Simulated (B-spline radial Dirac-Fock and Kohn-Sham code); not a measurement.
# Satellites and hypersatellites of the K lines of Fr

System: the Fr atom, [Rn] 7s1.

The computed values come from a radial atomic solver: ΔSCF Dirac-Fock with Breit, self-energy and vacuum polarisation, finite nucleus, configuration average. Each two-hole energy is an average over J within one jj subconfiguration, not an observable level; in light atoms, where LS coupling holds, the j-resolved values are not observed lines, and for a K spectator the Kα1 hypersatellite is nearly forbidden. Correlation and solid-state effects are left out.

Lines without a spectator: Kα2 (K-L2) 83223.7 eV, Kα1 (K-L3) 86098.9 eV, Kβ3 (K-M2) 96802.0 eV, Kβ1 (K-M3) 97460.7 eV. Shifts in eV with one spectator hole (a dash: not computed, or left out as unreliable):

| spectator hole | Kα2 | Kα1 | Kβ3 | Kβ1 |
| --- | --- | --- | --- | --- |
| K (1s) | +1270.6 | +1409.7 | +1657.6 | +1690.9 |
| L2 (2p1/2) | +173.9 | +246.8 | – | +437.9 |
| L3 (2p3/2) | +107.7 | +127.2 | +289.3 | – |
| M2 (3p1/2) | – | +41.4 | +72.6 | +86.9 |
| M3 (3p3/2) | +17.59 | – | +53.7 | +55.9 |
| M4 (3d3/2) | +5.23 | +2.30 | – | – |
| M5 (3d5/2) | -0.99 | +4.21 | – | – |
